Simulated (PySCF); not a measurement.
A series of derivatives of C1C[CH2][GeH2][CH2]1

Parent skeleton `[CH2:1]1[CH2:2][CH2:3][GeH2:4][CH2:5]1`; one hydrogen on atom 4 is replaced by X. Hydrogens on one atom are averaged.

Method: structure optimised with PBE0-D3(BJ)/def2-SVP, PBE0/pcSseg-1 with gauge-including orbitals, in PySCF (isolated molecule, non-relativistic Hamiltonian, fast rotation and ring inversion assumed for equivalent nuclei, a single conformation).

References, each an isolated molecule treated in the same way: ¹³C and ¹H against TMS; GeMe4 for ⁷³Ge.

Parent (X = H): C1/C2 31.2, C3/C5 10.4, Ge4 -119.3, H(C1)/H(C2) 1.48, H(C3)/H(C5) 0.86, H(Ge4) 4.13 ppm. Effects are Δδ = δ(X) − δ(H), positive for deshielding.

Known members:
```csv
X,C1/C2,C3/C5,Ge4,H(C1)/H(C2),H(C3)/H(C5),H(Ge4)
SSiH3,-1.1,+8.1,+151.9,+0.09,+0.17,+1.09
CONH2,+0.0,+3.2,+28.6,+0.12,+0.12,+0.48
```

Four more derivatives gave (Δδ, ppm):
```tsv
compound	C1/C2	C3/C5	Ge4	H(C1)/H(C2)	H(C3)/H(C5)	H(Ge4)
1	+0.0	+3.2	+15.8	+0.05	+0.01	+0.68
2	+0.2	+8.5	+52.5	+0.13	+0.01	+1.00
3	-1.7	+5.9	+170.3	-0.03	-0.16	+0.88
4	-0.2	+1.2	+86.3	-0.01	-0.14	-0.10
```

Their substituents are C(S)CH3, CH2NH2, COCH3, NHSiH3. Which is which?

Answers

1: X = COCH3 (C[C](=O)[GeH]1[CH2]CC[CH2]1); 2: X = C(S)CH3 (C[C](=S)[GeH]1[CH2]CC[CH2]1); 3: X = NHSiH3 ([SiH3][NH][GeH]1[CH2]CC[CH2]1); 4: X = CH2NH2 (N[CH2][GeH]1[CH2]CC[CH2]1).

Timing: 7 timed runs behind this (PBE0/pcSseg-1 NMR shielding; inputs of 15 to 20 atoms) needed 17 s to 2.7 min of wall time each (median 79 s), on one thread of various AMD EPYC, Arm Neoverse and Intel Xeon processors. The hosts were shared with other jobs, which can slow a run.
